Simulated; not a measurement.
Results of a calculation; reference values are marked as such.
Gd2+, 62 electrons, occupied as [Xe] 4f7 5d1.

Level of theory: scalar-relativistic Kohn-Sham, BP86, spin-polarised, spherical densities, finite nucleus; open shells are filled with parallel spins first (spin-orbit coupling, left out, can overturn this in heavy ions); Fermi nuclear charge, rms radius 5.1569 fm (a radial shooting solver on a logarithmic mesh with Libxc functionals).

Energy parts (eV):
| part | energy |
|---|---|
| total | -306713.82 |
| kinetic | 329297.12 |
| electron-nucleus | -747275.01 |
| Hartree | 118072.85 |
| exchange-correlation | -6808.78 |

Orbitals (lengths in bohr, moments of r in powers of bohr; r(max) is where P^2 peaks; r(90%) holds 90 % of the orbital's charge):
\begin{tabular}{lrrrrr}
orbital & occ. & eigenvalue (eV) & r(max) & r(90%) & <1/r> \\ \hline
1s up & 1 & -50115.46 & 0.01392 & 0.0396 & 71.65 \\
1s down & 1 & -50115.46 & 0.01392 & 0.0396 & 71.65 \\
2s up & 1 & -8285.574 & 0.07900 & 0.144 & 16.62 \\
2s down & 1 & -8285.490 & 0.07900 & 0.144 & 16.62 \\
2p up & 3 & -7375.573 & 0.06394 & 0.134 & 15.52 \\
2p down & 3 & -7375.512 & 0.06394 & 0.134 & 15.52 \\
3s up & 1 & -1848.011 & 0.2243 & 0.358 & 6.096 \\
3s down & 1 & -1845.429 & 0.2242 & 0.358 & 6.103 \\
3p up & 3 & -1565.999 & 0.2201 & 0.364 & 5.731 \\
3p down & 3 & -1563.429 & 0.2200 & 0.363 & 5.738 \\
3d up & 5 & -1193.129 & 0.1801 & 0.345 & 5.438 \\
3d down & 5 & -1191.141 & 0.1800 & 0.344 & 5.444 \\
4s up & 1 & -385.1189 & 0.5156 & 0.794 & 2.570 \\
4s down & 1 & -379.0748 & 0.5154 & 0.794 & 2.569 \\
4p up & 3 & -292.1467 & 0.5381 & 0.851 & 2.363 \\
4p down & 3 & -286.1518 & 0.5379 & 0.851 & 2.362 \\
4d up & 5 & -163.4716 & 0.5590 & 0.955 & 2.083 \\
4d down & 5 & -157.5494 & 0.5587 & 0.957 & 2.079 \\
4f up & 7 & -24.3467 & 0.5664 & 1.45 & 1.535 \\
4f down & 0 & -19.0200 & 0.5691 & 1.55 & 1.494 \\
5s up & 1 & -64.8039 & 1.191 & 1.91 & 1.002 \\
5s down & 1 & -61.4425 & 1.204 & 1.94 & 0.9845 \\
5p up & 3 & -42.0425 & 1.348 & 2.26 & 0.8475 \\
5p down & 3 & -39.3527 & 1.367 & 2.30 & 0.8290 \\
5d up & 1 & -15.8270 & 1.864 & 3.54 & 0.5550 \\
5d down & 0 & -14.2374 & 1.919 & 3.72 & 0.5309 \\
\end{tabular}

The highest occupied level is 5d up at -15.827 eV. The configuration is held as typed, so some empty levels lie below it. Summed over all electrons, <r^2> = 42.18 bohr^2, which gives a Langevin (diamagnetic) susceptibility term of -33.4 x 10^-6 cm^3/mol. The spin density at the nucleus is -0.97 e/bohr^3 (1s 0.01, 2s -1.10, 3s -15.91, 4s 2.26, 5s 13.76). The density falls to 0.001 e/bohr^3 at r = 3.67 bohr. The electron density at the nucleus is 6.585e+05 e/bohr^3 (large components only).

Cost: the calculation behind this took 0.47 s (wall time) on one thread (processor not recorded).
